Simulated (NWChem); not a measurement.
System: CH4GeN2O; SMILES [Ge@H]1([N]=C[O]1)[NH2]

Here is an NWChem input.

```
start job
memory heap 200 mb stack 900 mb global 1100 mb
geometry units angstroms noautoz
  N     -0.193784     1.768383    -0.806665
  Ge     0.143181     0.364600     0.243509
  N      0.982593    -1.124664    -0.514654
  C     -0.122153    -1.749454    -0.287026
  O     -1.136116    -1.072301     0.255612
  H     -0.594350     2.618582    -0.428920
  H     -0.417783     1.627856    -1.784975
  H      0.417963     0.847621     1.669178
  H     -0.296555    -2.816023    -0.507504
end
basis spherical
  N library 6-31g*
  Ge library 6-31g*
  C library 6-31g*
  O library 6-31g*
  H library 6-31g*
end
dft
  xc r2scan0
  iterations 150
  mulliken
end
task dft energy
```

Output (shortened):

```
             Northwest Computational Chemistry Package (NWChem) 7.3.0
             --------------------------------------------------------

 C1  symmetry detected

                             Geometry "geometry" -> ""
                             -------------------------

 Output coordinates in angstroms (scale by  1.889725989 to convert to a.u.)

  No.       Tag          Charge          X              Y              Z
 ---- ---------------- ---------- -------------- -------------- --------------
    1 N                    7.0000    -0.02301553     1.79935833    -0.74447490
    2 Ge                  32.0000     0.03369579     0.36863851     0.32175311
    3 N                    7.0000     1.15444530    -1.04867561    -0.16040053
    4 C                    6.0000     0.07191831    -1.73072056    -0.32037179
    5 O                    8.0000    -1.09896332    -1.12258372    -0.11957601
    6 H                    1.0000    -0.57073717     2.61428658    -0.49572663
    7 H                    1.0000     0.08947628     1.69060770    -1.74574047
    8 H                    1.0000    -0.19446911     0.80255053     1.77123842
    9 H                    1.0000     0.03765287    -2.79366311    -0.61290392

 Effective nuclear repulsion energy (a.u.)     376.4418009272

                                 NWChem DFT Module
                                 -----------------

 Summary of "ao basis" -> "ao basis" (spherical)
 ------------------------------------------------------------------------------
       Tag                 Description            Shells   Functions and Types
 ---------------- ------------------------------  ------  ---------------------
 N                           6-31g*                  6       14   3s2p1d
 Ge                          6-31g*                 12       32   5s4p3d
 C                           6-31g*                  6       14   3s2p1d
 O                           6-31g*                  6       14   3s2p1d
 H                           6-31g*                  2        2   2s

            General Information
            -------------------
          SCF calculation type: DFT
          Wavefunction type:  closed shell.
          No. of atoms     :     9
          No. of electrons :    64
           Alpha electrons :    32
            Beta electrons :    32
          Charge           :     0
          Spin multiplicity:     1
          Use of symmetry is: off; symmetry adaption is: off
          Maximum number of iterations: 150
          AO basis - number of functions:    96
                     number of shells:    44
          Convergence on energy requested:  1.00D-06
          Convergence on density requested:  1.00D-05
          Convergence on gradient requested:  5.00D-04

              XC Information
              --------------
                     r^2SCAN0 Method XC Functional
                     Hartree-Fock (Exact) Exchange  0.250
               r^2SCAN metaGGA Exchange Functional  0.750
                     r^2SCAN Correlation Potential  1.000

             Grid Information
             ----------------
          Grid used for XC integration:  medium
          Radial quadrature: Mura-Knowles
          Angular quadrature: Lebedev.
          Tag              B.-S. Rad. Rad. Pts. Rad. Cut. Ang. Pts.
          ---              ---------- --------- --------- ---------
          N                   0.65       49          11.0       434
          Ge                  1.25      112           9.0       590
          C                   0.70       49          11.0       434
          O                   0.60       49          10.0       434
          H                   0.35       45          12.0       434
          Grid pruning is: on
          Number of quadrature shells:   488
          Spatial weights used:  Erf1

      Superposition of Atomic Density Guess
      -------------------------------------

 Sum of atomic energies:       -2298.01644950

      Non-variational initial energy
      ------------------------------

 Total energy =   -2300.305995
 1-e energy   =   -3947.132387
 2-e energy   =    1270.384592
 HOMO         =      -0.345139
 LUMO         =       0.031825

     ---------------------------------------------
      Total Density - Mulliken Population Analysis
     ---------------------------------------------

    Atom       Charge   Shell Charges
 -----------   ------   -------------------------------------------------------
    1 N    7     8.15   2.00  0.82  2.64  0.80  1.88  0.01
    2 Ge  32    30.86   2.00  2.00  6.00  2.00  5.99  1.05  1.32  0.12  0.17  6.89  2.97  0.35
    3 N    7     7.95   2.00  0.87  2.53  0.93  1.59  0.03
    4 C    6     5.30   2.00  0.70  1.55  0.44  0.53  0.09
    5 O    8     8.85   2.00  0.94  3.05  0.95  1.90  0.02
    6 H    1     0.55   0.41  0.15
    7 H    1     0.56   0.41  0.15
    8 H    1     0.96   0.43  0.53
    9 H    1     0.81   0.47  0.34

   convergence    iter        energy       DeltaE   RMS-Dens  Diis-err
 ---------------- ----- ----------------- --------- --------- ---------
 d= 0,ls=0.0,diis     1  -2301.6386928527 -2.68D+03  1.51D-02  1.00D+00
 d= 0,ls=0.0,diis     2  -2301.5902464897  4.84D-02  8.06D-03  1.60D+00
 d= 0,ls=0.0,diis     3  -2301.7566907163 -1.66D-01  1.77D-03  2.66D-02
 d= 0,ls=0.0,diis     4  -2301.7569312627 -2.41D-04  1.04D-03  2.54D-02
 d= 0,ls=0.0,diis     5  -2301.7595457087 -2.61D-03  2.06D-04  6.77D-04
  Resetting Diis
 d= 0,ls=0.0,diis     6  -2301.7596116412 -6.59D-05  4.01D-05  2.20D-05
 d= 0,ls=0.0,diis     7  -2301.7596139528 -2.31D-06  2.64D-05  4.69D-06
 d= 0,ls=0.0,diis     8  -2301.7596135632  3.90D-07  1.53D-05  8.32D-06
 d= 0,ls=0.0,diis     9  -2301.7596144037 -8.41D-07  2.00D-06  7.46D-08

         Total DFT energy =    -2301.759614403734
      One electron energy =    -3949.670719415858
           Coulomb energy =     1379.733119077596
    Exchange-Corr. energy =     -108.263814992719
 Nuclear repulsion energy =      376.441800927247

 Numeric. integr. density =       63.999996524401

                       DFT Final Molecular Orbital Analysis
                       ------------------------------------

 Vector   30  Occ=2.000000D+00  E=-3.092997D-01
              MO Center=  3.4D-02,  1.4D+00, -6.0D-01, r^2= 2.2D+00
   Bfn.  Coefficient  Atom+Function         Bfn.  Coefficient  Atom+Function
  ----- ------------  ---------------      ----- ------------  ---------------
     3      0.469204  1 N  px                 7      0.406219  1 N  px
     4      0.233996  1 N  py                 8      0.195819  1 N  py
    78      0.145193  5 O  py                25      0.144050  2 Ge px
    52     -0.127382  3 N  s                 82      0.108765  5 O  py
    26     -0.096670  2 Ge py                 5      0.092190  1 N  pz

 Vector   31  Occ=2.000000D+00  E=-2.769180D-01
              MO Center=  2.8D-01, -1.1D+00, -2.1D-01, r^2= 2.0D+00
   Bfn.  Coefficient  Atom+Function         Bfn.  Coefficient  Atom+Function
  ----- ------------  ---------------      ----- ------------  ---------------
    51      0.385900  3 N  pz                79     -0.361556  5 O  pz
    55      0.300200  3 N  pz                83     -0.297890  5 O  pz
    49     -0.209628  3 N  px                77     -0.174121  5 O  px
    53     -0.150707  3 N  px                81     -0.143997  5 O  px
    65      0.140754  4 C  pz                25      0.124733  2 Ge px

 Vector   32  Occ=2.000000D+00  E=-2.720072D-01
              MO Center=  4.4D-01, -9.9D-01, -1.2D-01, r^2= 2.4D+00
   Bfn.  Coefficient  Atom+Function         Bfn.  Coefficient  Atom+Function
  ----- ------------  ---------------      ----- ------------  ---------------
    49      0.357872  3 N  px                77      0.269447  5 O  px
    53      0.258682  3 N  px                50     -0.237157  3 N  py
    81      0.222802  5 O  px                78      0.192344  5 O  py
    79     -0.185817  5 O  pz                83     -0.157259  5 O  pz
    25     -0.154110  2 Ge px                54     -0.150863  3 N  py

 Vector   33  Occ=0.000000D+00  E= 1.657220D-02
              MO Center= -1.8D-02, -3.2D-01,  3.4D-02, r^2= 4.1D+00
   Bfn.  Coefficient  Atom+Function         Bfn.  Coefficient  Atom+Function
  ----- ------------  ---------------      ----- ------------  ---------------
    69      0.440900  4 C  pz                29     -0.403708  2 Ge px
    25     -0.384348  2 Ge px                 6     -0.380856  1 N  s
    65      0.361484  4 C  pz                31     -0.287961  2 Ge pz
    27     -0.243870  2 Ge pz                80     -0.234101  5 O  s
    52      0.209997  3 N  s                 30      0.207294  2 Ge py

 Vector   34  Occ=0.000000D+00  E= 2.726407D-02
              MO Center=  3.7D-01,  1.7D-01,  1.1D-01, r^2= 4.3D+00
   Bfn.  Coefficient  Atom+Function         Bfn.  Coefficient  Atom+Function
  ----- ------------  ---------------      ----- ------------  ---------------
     6      0.529219  1 N  s                 29     -0.476172  2 Ge px
    25     -0.471678  2 Ge px                52      0.355310  3 N  s
    69     -0.313299  4 C  pz                30     -0.289280  2 Ge py
    28     -0.256290  2 Ge s                 80     -0.254678  5 O  s
    65     -0.252042  4 C  pz                55      0.231850  3 N  pz

 Vector   35  Occ=0.000000D+00  E= 4.749449D-02
              MO Center= -1.6D-01,  3.1D-01,  1.2D-01, r^2= 4.6D+00
   Bfn.  Coefficient  Atom+Function         Bfn.  Coefficient  Atom+Function
  ----- ------------  ---------------      ----- ------------  ---------------
     6      0.730272  1 N  s                 28     -0.717386  2 Ge s
    24      0.697089  2 Ge s                 94      0.657940  8 H  s
    92     -0.274306  7 H  s                 90     -0.269049  6 H  s
    96      0.261563  9 H  s                 69      0.240137  4 C  pz
    54      0.234193  3 N  py                20     -0.222499  2 Ge s

     ---------------------------------------------
      Total Density - Mulliken Population Analysis
     ---------------------------------------------

    Atom       Charge   Shell Charges
 -----------   ------   -------------------------------------------------------
    1 N    7     7.88   2.00  0.77  2.50  0.83  1.76  0.02
    2 Ge  32    31.39   2.00  2.00  6.00  2.00  5.99  1.17  1.79  0.03  0.10  6.88  2.94  0.49
    3 N    7     7.49   2.00  0.81  2.31  0.97  1.37  0.04
    4 C    6     5.67   2.00  0.70  1.93  0.39  0.55  0.10
    5 O    8     8.57   2.00  0.91  2.85  1.00  1.78  0.03
    6 H    1     0.62   0.49  0.13
    7 H    1     0.62   0.49  0.13
    8 H    1     0.96   0.47  0.49
    9 H    1     0.81   0.52  0.29

     -------------------------------------------
      Total Density - Lowdin Population Analysis
     -------------------------------------------

    Atom       Charge   Shell Charges
 -----------   ------   -------------------------------------------------------
    1 N    7     7.59   1.99  0.69  2.35  0.57  1.95  0.04
    2 Ge  32    31.51   2.00  2.00  5.99  1.97  5.89  0.75  1.55  0.29  0.52  6.68  3.07  0.80
    3 N    7     7.35   1.99  0.74  2.18  0.62  1.74  0.07
    4 C    6     5.95   1.99  0.53  1.72  0.38  1.10  0.23
    5 O    8     8.32   1.99  0.87  2.72  0.69  1.99  0.05
    6 H    1     0.72   0.46  0.26
    7 H    1     0.72   0.46  0.26
    8 H    1     0.97   0.46  0.51
    9 H    1     0.86   0.49  0.36

     Multipole analysis of the density
     ---------------------------------

     L   x y z        total         alpha         beta         nuclear
     -   - - -        -----         -----         ----         -------
     0   0 0 0     -0.000000    -32.000000    -32.000000     64.000000

     1   1 0 0     -0.555619     -0.277810     -0.277810     -0.000000
     1   0 1 0      1.032530      0.516265      0.516265      0.000000
     1   0 0 1     -0.078395     -0.039198     -0.039198     -0.000000

     2   2 0 0    -35.214538    -52.309136    -52.309136     69.403735
     2   1 1 0     -1.242569      0.889867      0.889867     -3.022302
     2   1 0 1      0.269717      0.415377      0.415377     -0.561038
     2   0 2 0    -25.074185   -156.996823   -156.996823    288.919461
     2   0 1 1     -0.399933      1.794304      1.794304     -3.988541
     2   0 0 2    -26.868030    -40.054706    -40.054706     53.241383
```

Level: r2SCAN0/6-31G* (spherical d). Coordinates come from a PBE0/def2-SVP optimisation.
